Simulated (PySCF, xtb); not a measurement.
C5H6O2, SMILES O1C(CC#C)OC1.

xtb 6.7.1 with GFN2-xTB at its own geometry gives an orbital gap of 6.56 eV and a dipole moment of 0.54 D.

Geometry: PBE0-D3(BJ)/def2-SVP. This is a generated structure with no PubChem entry under its InChIKey; it may be hypothetical. The values are those of a single conformer.

### Question
What does PBE/def2-TZVP (PySCF) give? (The exact figures need the calculation; the answer reports its results.)

### Answer
gap 5.52 eV (levels -5.77 and -0.25 eV), dipole 0.44 D.
